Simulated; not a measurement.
`C[O][GaH][SH]` + `CO[CH2][AlH][CH3]` → `C[O][Ga]([SH])[O]C` + `[CH3][AlH][CH3]`  (redistribution)

Isolated molecules relaxed with PBE0-D4/def2-TZVP; ΔE leaves out vibrations. CBS: MP2 limit from def2 TZ/QZ plus the TZ coupled-cluster correction, frozen cores. DFT in def2-TZVPP. B3LYP here is the variant with VWN-RPA as its local correlation; programs differ in this. For Ga outer-core shells are correlated without core-valence functions, which leaves a few kJ/mol of doubt a bond. Scalar relativity is left out up to krypton. One conformer a species, not always the lowest.

`C[O][GaH][SH]`:

Cartesian coordinates in Å:
```
C 0.045 -0.118 -1.339
O -0.761 0.658 -0.492
Ga -0.643 0.655 1.284
S 0.865 -0.653 2.209
H -0.079 -1.195 -1.163
H -0.244 0.084 -2.374
H 1.111 0.123 -1.238
H -1.604 1.569 2.082
H 1.309 -1.123 1.031
```

`CO[CH2][AlH][CH3]`:

Z-matrix (Å, degrees):
```
C
O 1 1.393
H 1 1.100 2 111.7
H 1 1.091 2 108.1 3 -119.8
H 1 1.104 2 111.8 3 120.9
C 2 1.421 1 111.8 3 -62.2
Al 6 1.988 2 114.3 1 -73.6
H 6 1.103 2 110.4 1 55.1
H 6 1.099 2 106.1 1 168.0
C 7 1.951 6 121.3 2 -6.3
H 7 1.595 6 117.7 2 176.7
H 10 1.093 7 112.2 6 -10.6
H 10 1.096 7 110.6 6 109.6
H 10 1.094 7 111.5 6 -132.3
```

`C[O][Ga]([SH])[O]C`:

Z-matrix (Å, degrees):
```
C
O 1 1.406
H 1 1.098 2 113.4
H 1 1.095 2 109.3 3 -120.1
H 1 1.096 2 110.3 3 121.1
Ga 2 1.774 1 123.2 3 -12.8
O 6 1.769 2 117.1 1 -178.8
S 6 2.185 2 122.4 1 1.5
C 7 1.411 6 122.1 2 -0.1
H 8 1.344 6 91.5 2 178.8
H 9 1.095 7 109.6 6 -118.8
H 9 1.095 7 109.4 6 122.7
H 9 1.095 7 113.2 6 2.0
```

`[CH3][AlH][CH3]`:

```xyz
10

C     1.574   -0.572    0.424
Al   -0.052   -0.345   -0.637
C    -1.514    0.794   -0.019
H     2.023    0.397    0.669
H     2.334   -1.180   -0.071
H     1.340   -1.048    1.384
H    -0.214   -1.106   -2.029
H    -1.295    1.315    0.915
H    -1.772    1.546   -0.773
H    -2.423    0.200    0.136
```

| level | ΔE (kcal/mol) | difference from CCSD(T)/CBS |
| --- | --- | --- |
| PBE-D4 | -32.7 | 4.3 |
| r2SCAN-D4 | -35.5 | 1.5 |
| PBE0-D4 | -34.1 | 2.9 |
| B3LYP-D4 | -34.7 | 2.3 |
| ωB97X-V | -34.9 | 2.1 |
| ωB97M-V | -34.6 | 2.4 |
| B2PLYP | -37.1 | -0.1 |
| PBE | -33.1 | 3.9 |
| r2SCAN | -35.6 | 1.4 |
| PBE0 | -34.4 | 2.6 |
| B3LYP | -35.3 | 1.7 |
| HF/def2-TZVPP | -38.0 | -1.0 |
| MP2/def2-TZVPP | -39.3 | -2.3 |
| SCS-MP2/def2-TZVPP | -38.6 | -1.6 |
| CCSD/def2-TZVPP | -37.5 | -0.5 |
| CCSD(T)/def2-TZVPP | -37.2 | -0.2 |
| HF/def2-QZVPP | -38.1 | -1.1 |
| MP2/def2-QZVPP | -39.2 | -2.2 |
| SCS-MP2/def2-QZVPP | -38.6 | -1.6 |
| HF/CBS(def2) | -38.1 | -1.1 |
| MP2/CBS(def2) | -39.1 | -2.1 |
| CCSD/CBS(def2) | -37.3 | -0.3 |
| CCSD(T)/CBS | -37.0 | 0 |

Largest T1 diagnostic among the species: 0.014.

From PBE to PBE0 (25 % exact exchange), in def2-TZVPP and without D4, ΔE moves by −1.3 kcal/mol.

CCSD(T)/CBS has its own doubt, a few kJ/mol and more with outer-core shells, so smaller differences from it don't rank the levels.

Wall times of runs on species here (9 to 14 atoms): PBE-D4/def2-TZVPP single point (4 runs), 2.3 to 3.4 s each on 2 to 4 threads, plus one NVIDIA H100 GPU for one of the runs; B3LYP-D4/def2-TZVPP single point (4 runs), 2.7 to 6.5 s each on 2 to 4 threads, plus one NVIDIA H100 GPU for one of the runs; wB97X-V/def2-TZVPP single point (4 runs), 2.9 to 10 s each on 2 to 4 threads, plus one NVIDIA H100 GPU for one of the runs; wB97M-V/def2-TZVPP single point (4 runs), 3.4 to 14 s each on 2 to 4 threads, plus one NVIDIA H100 GPU for one of the runs; PBE0-D4/def2-TZVP relaxation (4 runs), 12 to 92 s each on 2 to 4 threads, plus one NVIDIA H100 GPU for one of the runs; PBE0-D4/def2-TZVP vibrational analysis (3 runs), 90 s to 3.9 min each on 2 to 4 threads. They ran on AMD EPYC 7R13 or Arm Neoverse V1 (where recorded). Some hosts and some GPUs were shared, and the program was a development build.
